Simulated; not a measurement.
Ti12+, 10 electrons, occupied as [He] 2s1 2p6 3s1 (not the ground configuration).

All-electron calculation, scalar-relativistic Kohn-Sham, BLYP, spin-polarised, spherical densities, finite nucleus; open shells are filled with parallel spins first; Fermi nuclear charge, rms radius 3.5921 fm. Program: a radial shooting solver on a logarithmic mesh with Libxc functionals.

Energy parts (Ry):
total: -1551.00098
kinetic: 1565.33117
electron-nucleus: -3414.31778
Hartree: 362.28183
exchange-correlation: -64.29620

Orbitals (lengths in bohr, moments of r in powers of bohr; r(max) is where P^2 peaks):
| orbital | occ. | eigenvalue (Ry) | <r^2> | <r> | r(max) |
|---|---|---|---|---|---|
| 1s up | 1 | -386.0683 | 0.006491 | 0.06948 | 0.04550 |
| 1s down | 1 | -385.7540 | 0.006494 | 0.06950 | 0.04553 |
| 2s up | 1 | -64.52750 | 0.1177 | 0.3161 | 0.2648 |
| 2s down | 0 | -63.98581 | 0.1180 | 0.3166 | 0.2650 |
| 2p up | 3 | -58.14917 | 0.09554 | 0.2794 | 0.2150 |
| 2p down | 3 | -57.66618 | 0.09562 | 0.2795 | 0.2146 |
| 3s up | 1 | -23.37273 | 0.7506 | 0.8132 | 0.7606 |
| 3s down | 0 | -22.91605 | 0.7579 | 0.8164 | 0.7595 |

The highest occupied level is 3s up at -318.00 eV. The configuration is held as typed, so some empty levels lie below it. The electron density at the nucleus is 8223 e/bohr^3 (large components only).

Run time: the run behind this took 0.12 s (wall time) on one thread (processor not recorded).
